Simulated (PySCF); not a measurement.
## Levels of Pa(54+) from EOM-EA-GCCSD

Reference: closed-shell Pa(55+), [Kr]; one electron is added. Calculated with PySCF 2.14, two-component X2C-1e with screened spin-orbit coupling, an even-tempered Gaussian basis (18 s from 3.8 bohr⁻², ratio 2.6; 16 p from 5 bohr⁻², ratio 2.6; 11 d from 5 bohr⁻², ratio 2.6; 5 f from 5.1 bohr⁻², ratio 2.8); frozen [Ar] 3d10; the 114 highest virtual spinors dropped; of the others 74 kept and the rest restored at second order. No Breit or QED terms. Binding energies in eV.

```tsv
level	Koopmans	second order	EOM-CCSD
4d3/2	3193.3	3195.1	3195.0
4d5/2	3134.6	3136.3	3136.2
```

For comparison, the ionisation energy of Pa(54+) is 3193 ± 5 eV (theoretical estimate listed by NIST; NIST Atomic Spectra Database, ionization energies).

The PySCF run behind this took 14 s of wall time on one thread of Arm Neoverse V1. The host was shared with other jobs, which can slow a run. Work shared with other runs, such as the integrals, isn't counted.
